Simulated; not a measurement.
Nb(NMe)Cl3 (CH₃Cl₃NNb). Total charge 0; singlet. Geometry PBE-D4/def2-SVP, basis def2-TZVP.

| run | HOMO (eV) | LUMO (eV) |
| --- | --- | --- |
| A | -8.44 | -2.68 |
| B | -7.99 | -2.90 |
| C | -8.24 | -2.71 |
| D | -6.93 | -3.43 |

In the def2 sets Nb takes a core potential; there is no spin–orbit coupling. B3LYP takes the VWN-RPA correlation.

The runs used B3LYP, PBE, PBE0, r2SCAN0. Estimate which is which.

A r2SCAN0 (25 % exact exchange); B B3LYP (20 % exact exchange); C PBE0 (25 % exact exchange); D PBE (0 % exact exchange). Exact exchange lowers occupied and raises empty levels; among semilocal functionals meta-GGAs tend to open the gap a little, and such runs are hard to tell apart. The gap grows from 3.50 eV (PBE) to 5.75 eV (r2SCAN0). The restricted singlet is unstable towards broken spin symmetry in Hartree–Fock (as tested in another run); at r2SCAN0-D4/def2-TZVP, B3LYP-D4/def2-TZVP, PBE0-D4/def2-TZVP this wasn't settled.

Run times: 4 timed runs behind this (inputs of 9 atoms) took 3.4 to 10 s of wall time each, on 4 threads of Arm Neoverse V1. The hosts were shared with other jobs. The program was a development build.
